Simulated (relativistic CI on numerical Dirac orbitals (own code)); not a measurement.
**Forbidden lines of No19+**

Method of calculation: Dirac-Coulomb-Breit CI, orbitals from a KLI potential per configuration, QED by a radiative potential, unscaled Slater integrals (own radial code, finite nucleus).

CI space (outside the closed core [Xe] 4f14): 5d10 5f3 6s2, 5d10 5f4 6s, 5d10 5f2 6s2 6p, 5d10 5f3 6s 6p, 5d10 5f2 6s 6p2, 5d10 5f3 6s 6d, 5d10 5f2 6s2 5g, 5d9 5f4 6s2, 5d10 5f 6s2 6p 6d, 5d10 5f2 6s2 6d, 5d10 5f3 6s 6f, 5d10 5f4 6d, 5d10 5f 6s2 5g 6p, 5d10 5f2 6s2 7s, 5d10 5f2 6s2 6f, 5d10 5f3 6s 7s, 5d10 5f2 6s2 7p, 5d10 5f 6s2 6p 6g, 5d10 5f 6s2 6d 6f, 5d10 5f2 6s2 8s, 5d10 5f2 6s2 7f, 5d10 5f2 6s2 9s, 5d10 5f 6s2 6p2, 5d10 6s2 6p3, 5d10 5f 6s 6p3, 5d10 5f 6s 6p2 6d, 5d10 6s2 5g 6p2, 5d10 5f 6s2 6d2, 5d10 6s2 6p 6d2, 5d10 5f 6s 6p 6d2, 5d10 5f 6s 6d3, 5d10 6s2 5g 6d2. Double excitations out of closed p, d and f shells are left out; levels of such configurations are missing from the list, as are those of other unlisted configurations, and high levels can miss mixing partners.

```csv
λ vac (nm),Lower,Upper,Type,A (s⁻¹),E lower (cm⁻¹),E upper (cm⁻¹)
119.95,5d10 5f3 6s2 4I°_9/2 [1],5d10 5f2 6s2 6p 4I°_9/2 [24],E2,2.81e+01,0.0,83369.6
194.33,5d10 5f3 6s2 4I°_13/2 [6],5d10 5f3 6s2 2I°_13/2 [29],M1,7.97e+01,39226.5,90685.6
194.51,5d10 5f3 6s2 4I°_11/2 [3],5d10 5f3 6s2 2H°_11/2 [22],M1,8.19e+01,23443.8,74856.0
202.85,5d10 5f3 6s2 4F°_5/2 [8],5d10 5f3 6s2 2D°_3/2 [30],M1,1.47e+02,43348.6,92645.8
212.46,5d10 5f3 6s2 4I°_11/2 [3],5d10 5f3 6s2 4G°_9/2 [18],M1,9.02e+01,23443.8,70511.6
212.59,5d10 5f3 6s2 4I°_13/2 [6],5d10 5f3 6s2 4G°_11/2 [26],M1,3.56e+01,39226.5,86266.4
222.80,5d10 5f3 6s2 4I°_9/2 [1],5d10 5f3 6s2 2G°_7/2 [9],M1,6.60e+01,0.0,44882.4
224.49,5d10 5f3 6s2 4I°_15/2 [10],5d10 5f3 6s2 2L°_17/2 [31],M1,1.60e+02,51073.5,95619.0
237.99,5d10 5f3 6s2 4F°_3/2 [2],5d10 5f3 6s2 2D°_5/2 [16],M1,1.53e+02,20341.1,62359.6
241.01,5d10 5f3 6s2 4F°_3/2 [2],5d10 5f3 6s2 2P°_1/2 [15],M1,3.07e+02,20341.1,61832.5
252.45,5d10 5f3 6s2 4I°_15/2 [10],5d10 5f3 6s2 2I°_13/2 [29],M1,4.90e+01,51073.5,90685.6
256.55,5d10 5f3 6s2 4S°_3/2 [7],5d10 5f3 6s2 2D°_5/2 [23],M1,1.30e+02,42120.0,81098.1
262.22,5d10 5f3 6s2 2G°_9/2 [5],5d10 5f3 6s2 2H°_11/2 [22],M1,2.19e+02,36719.7,74856.0
265.73,5d10 5f3 6s2 4I°_11/2 [3],5d10 5f3 6s2 2K°_13/2 [13],M1,6.58e+02,23443.8,61075.4
272.33,5d10 5f3 6s2 4I°_9/2 [1],5d10 5f3 6s2 2G°_9/2 [5],M1,3.48e+02,0.0,36719.7
275.51,5d10 5f3 6s2 4I°_11/2 [3],5d10 5f3 6s2 2H°_11/2 [12],M1,3.93e+01,23443.8,59740.3
276.12,5d10 5f3 6s2 2G°_7/2 [9],5d10 5f3 6s2 2D°_5/2 [23],M1,1.81e+02,44882.4,81098.1
280.67,5d10 5f3 6s2 4I°_13/2 [6],5d10 5f3 6s2 2H°_11/2 [22],M1,4.96e+01,39226.5,74856.0
284.73,5d10 5f3 6s2 4G°_7/2 [11],5d10 5f3 6s2 2H°_9/2 [27],M1,2.09e+02,53093.7,88215.1
295.93,5d10 5f3 6s2 2G°_9/2 [5],5d10 5f3 6s2 4G°_9/2 [18],M1,2.99e+02,36719.7,70511.6
300.11,5d10 5f3 6s2 4I°_13/2 [6],5d10 5f3 6s2 2L°_15/2 [20],M1,2.50e+02,39226.5,72547.7
306.71,5d10 5f3 6s2 4S°_3/2 [7],5d10 5f3 6s2 2D°_3/2 [21],M1,5.12e+02,42120.0,74723.6
321.77,5d10 5f3 6s2 4D°_3/2 [14],5d10 5f3 6s2 2D°_3/2 [30],M1,2.43e+02,61567.2,92645.8
323.15,5d10 5f3 6s2 2H°_11/2 [12],5d10 5f3 6s2 2I°_13/2 [29],M1,8.76e+01,59740.3,90685.6
324.54,5d10 5f3 6s2 2P°_1/2 [15],5d10 5f3 6s2 2D°_3/2 [30],M1,3.18e+02,61832.5,92645.8
337.72,5d10 5f3 6s2 2K°_13/2 [13],5d10 5f3 6s2 2I°_13/2 [29],M1,4.64e+01,61075.4,90685.6
351.13,5d10 5f3 6s2 4G°_5/2 [4],5d10 5f3 6s2 2D°_5/2 [16],M1,1.30e+02,33880.5,62359.6
355.07,5d10 5f3 6s2 4F°_5/2 [8],5d10 5f3 6s2 2G°_7/2 [19],M1,4.31e+02,43348.6,71511.9
361.18,5d10 5f3 6s2 4G°_5/2 [4],5d10 5f3 6s2 4D°_3/2 [14],M1,1.07e+02,33880.5,61567.2
371.01,5d10 5f3 6s2 2D°_5/2 [16],5d10 5f3 6s2 4D°_7/2 [28],M1,2.12e+02,62359.6,89313.1
375.52,5d10 5f3 6s2 2G°_7/2 [9],5d10 5f3 6s2 2G°_7/2 [19],M1,1.45e+02,44882.4,71511.9
376.99,5d10 5f3 6s2 2H°_11/2 [12],5d10 5f3 6s2 4G°_11/2 [26],M1,2.22e+02,59740.3,86266.4
386.81,5d10 5f3 6s2 4F°_9/2 [17],5d10 5f3 6s2 2H°_9/2 [27],M1,1.07e+02,62362.8,88215.1
389.97,5d10 5f3 6s2 2G°_9/2 [5],5d10 5f3 6s2 4F°_9/2 [17],M1,1.57e+02,36719.7,62362.8
390.18,5d10 5f3 6s2 2G°_7/2 [9],5d10 5f3 6s2 4G°_9/2 [18],M1,1.33e+02,44882.4,70511.6
426.55,5d10 5f3 6s2 4I°_9/2 [1],5d10 5f3 6s2 4I°_11/2 [3],M1,4.37e+02,0.0,23443.8
434.39,5d10 5f3 6s2 2G°_9/2 [5],5d10 5f3 6s2 2H°_11/2 [12],M1,6.10e+01,36719.7,59740.3
434.64,5d10 5f3 6s2 4F°_3/2 [2],5d10 5f3 6s2 4F°_5/2 [8],M1,2.03e+02,20341.1,43348.6
457.69,5d10 5f3 6s2 4I°_13/2 [6],5d10 5f3 6s2 2K°_13/2 [13],M1,6.98e+01,39226.5,61075.4
459.16,5d10 5f3 6s2 4F°_3/2 [2],5d10 5f3 6s2 4S°_3/2 [7],M1,1.79e+02,20341.1,42120.0
465.67,5d10 5f3 6s2 4I°_15/2 [10],5d10 5f3 6s2 2L°_15/2 [20],M1,1.46e+02,51073.5,72547.7
520.47,5d10 5f3 6s2 4G°_5/2 [4],5d10 5f3 6s2 4G°_7/2 [11],M1,2.26e+02,33880.5,53093.7
574.12,5d10 5f3 6s2 4G°_7/2 [11],5d10 5f3 6s2 4G°_9/2 [18],M1,7.24e+01,53093.7,70511.6
633.61,5d10 5f3 6s2 4I°_11/2 [3],5d10 5f3 6s2 4I°_13/2 [6],M1,1.27e+02,23443.8,39226.5
844.09,5d10 5f3 6s2 4I°_13/2 [6],5d10 5f3 6s2 4I°_15/2 [10],M1,3.20e+01,39226.5,51073.5
```

Terms are leading LS components. Brackets give the number of a level in order of energy, since labels repeat. The list gives strong lines, with weight on those to low levels, among the lowest 400 of 8563 levels, so that lines to higher ones, which can be the strongest, are missing. Levels whose partners in the same complex of configurations lie outside the list can be far off, and so can their lines. Rates are taken at the computed energies, electric ones in the length gauge.

At this charge transitions that keep the count of f electrons are usually good to a few per cent. Terms inside the open d or f shell come out 10 to 20 % too wide with unscaled integrals. Levels that differ in their count of f electrons can be misplaced by several ten thousand cm⁻¹, since the correlation energy of f electrons is missing or only estimated; rates across such gaps can be off by orders of magnitude.

LS names give the leading component of a level, which can be under half, so a name can repeat, a term be missing and a line seem to break the LS rules.

Timing: the run behind this needed 11 s of wall time on one thread of Intel Xeon Platinum 8488C (Sapphire Rapids). The host was shared with other jobs.
